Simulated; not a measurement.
Method: frozen-core SC-NEVPT2@CASSCF(2e,2o)/cc-pVTZ // B3LYP-D3(BJ)/def2-TZVP run with an electronic-structure code.

Input:
```yaml
crystal:
  periodic: [false, false, false]
  atoms:
    - { symbol: Al, position_ang: [-0.961778, -0.097426, -0.005777] }
    - { symbol: Ge, position_ang: [1.388829, -0.808612, 0.399841] }
    - { symbol: Cl, position_ang: [2.80395, 0.767764, -0.18279] }
    - { symbol: H, position_ang: [-1.216047, 1.334314, -0.608256] }
    - { symbol: H, position_ang: [-2.014955, -1.196041, 0.396982] }
basis:
  gaussian: { orbitals: cc-pVTZ }
correlation:
  method: sc_nevpt2
  active_space: { window: { electrons: 2, orbitals: 2 } }
magnetization:
  spin_polarized: false
  initial_magnetization: 2
```

Output:

```
WARN dft: RAYON_NUM_THREADS=2 ignored (pool sized by the plan → 2); use --threads N
Functional definition: HF
863 factors; integrals over basis functions are off by at most 8.2e-4 eV
mean field evaluation 1: about -75592.3834 eV, gradient 1.4e1 eV
mean field evaluation 2: about -75592.3900 eV, gradient 1.4e1 eV
mean field evaluation 4: about -75593.7876 eV, gradient 2.4e0 eV
mean field evaluation 8: about -75593.8667 eV, gradient 2.5e-1 eV
mean field -75593.87123151 eV, -2778.0235283917 hartree, gradient 5.8e-6 eV, S^2 2.000000; 0 other end points of the search recorded, 0 dependent functions left out
reference -75593.87123151 eV, -2778.0235283917 hartree; 33, 31 occupied and 106, 108 virtual orbitals, 863 factors
state -75593.87123151 eV, -2778.0235283917 hartree
state -75593.87123151 eV, -2778.0235283917 hartree; corrected -75605.24066165 eV, -2778.4413472428 hartree
Total energy: -75605.24066165 eV, -2778.4413472428 hartree
```
